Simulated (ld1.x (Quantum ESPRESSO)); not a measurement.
## Before and after: TM potential for At (Z = 85)

At, norm-conserving Troullier–Martins (Kleinman–Bylander form), made with ld1.x (Quantum ESPRESSO) 7.5 (PBE, fully relativistic). Core [Xe] 4f14 5d10, reference 6s2 6p5. Waves: 6p (bound): rc 1.75 bohr; 6d channel at 0.5 Ry: rc 1.85 bohr; 6s (bound): rc 1.30 bohr. Local part: the s channel. Core correction: a·sin(br)/r model core, default radius (core density twice the valence density).

Open shells are filled in proportion to 2j + 1 (rel_dist='average').

Change: all radii but the core radius scaled by about 1.37 (s 1.78, p 2.40, d 2.54 bohr).

Cutoffs: the cutoffs (Ry, on a coarse ladder) from which the occupation-weighted sum of valence levels, in a spherical-Bessel basis at the reference potential, stays within 10 and 1 mRy of its value at 400 Ry; they do not see the model core or the augmentation charge, which bear on the density cutoff. Errors are all-electron minus pseudo energies relative to the spin-unpolarised reference configuration.

**Question.** What does the change do?

**Answer.** The potential gets softer (140 Ry and 230 Ry → 30 Ry and 55 Ry); the bound ghost in d, p disappears; of the 7 tests that both files solve, the error grows in 3 and shrinks in 1 by more than 15 % and 0.3 meV (median size 27.9 → 26.7 meV). A larger radius leaves more room for a smooth pseudo-wave, so fewer plane waves are needed.

```tsv
quantity	base	changed
cutoff, loose	140 Ry	30 Ry
cutoff, tight	230 Ry	55 Ry
loose cutoff by channel (10 mRy a level)	p 35 Ry, s 120 Ry	p 12 Ry, s 30 Ry
bound ghosts	p3/2, p1/2, d3/2, d5/2	none
error for 6s2 6p4, meV [ΔE 10.70 eV]	-3.1	-3.4
error for 6s2 6p3, meV [ΔE 29.63 eV]	-22	-27
error for 6s2 6p2, meV [ΔE 57.53 eV]	-76	-103
error for 6s2 6p5.3, meV [ΔE -1.74 eV]	-0.1	0.0
error for 6s1 6p5, meV [ΔE 23.88 eV]	-38	-34
error for 6s2 6p1, meV [ΔE 94.95 eV]	-193	-285
error for 6s1 6p6, meV [ΔE 12.51 eV]	-28	-20
```

 A true bound ghost makes a file unfit for plane-wave use even where its test errors are small: the radial tests pick states by their node count and pass the ghost by.

Cost: of two timed runs behind this, the shorter needed 2.1 s of wall time and the longer 3 s, on one thread (processor not recorded).
